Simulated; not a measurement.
Kinetic energies: the exact non-interacting value of the Kohn-Sham orbitals and orbital-free approximations, as 100 (|E| - |E exact|)/|E exact|, negative where the magnitude is too small. Species: Cu+ [Ar] 3d10; Eu+ [Xe] 4f7 6s1; C2+ [He] 2s2; Sb [Kr] 4d10 5s2 5p3. Method: non-relativistic Kohn-Sham, exchange-only LDA, spin-polarised, spherical densities, point nucleus; computed with a radial shooting solver on a logarithmic mesh with Libxc functionals. Every spin shell is full or empty, so the densities are truly spherical. Functionals are evaluated on that one density, not self-consistently.

functional           Cu+      Eu+      C2+       Sb
exact (hartree)  1634.96  10413.7  35.8556  6305.57
Thomas-Fermi       -6.47    -5.02   -10.50    -5.26
von Weizsacker    -50.12   -61.53    -9.37   -58.75
TF + vW           +43.41   +33.45   +80.13   +35.99
TF + vW/9          -0.93    -0.74    -0.43    -0.68
TF + vW/5          +3.51    +2.68    +7.62    +2.99
LC94               -0.16    -0.02    -0.42    +0.07
revAPBEK           +0.17    +0.18    +0.40    +0.29
Thakkar            -0.60    -0.73    -0.21    -0.58
Pearson            -1.37    -0.93    -4.57    -0.91
LKT               +23.59   +17.45   +51.74   +19.01
PG1               +18.68   +13.64   +44.45   +14.93
DePristo-Kress     -0.25    -0.21    -1.80    -0.10

Run times: 4 timed runs behind this took 0.08 to 0.28 s of wall time each, on one thread (processor not recorded).
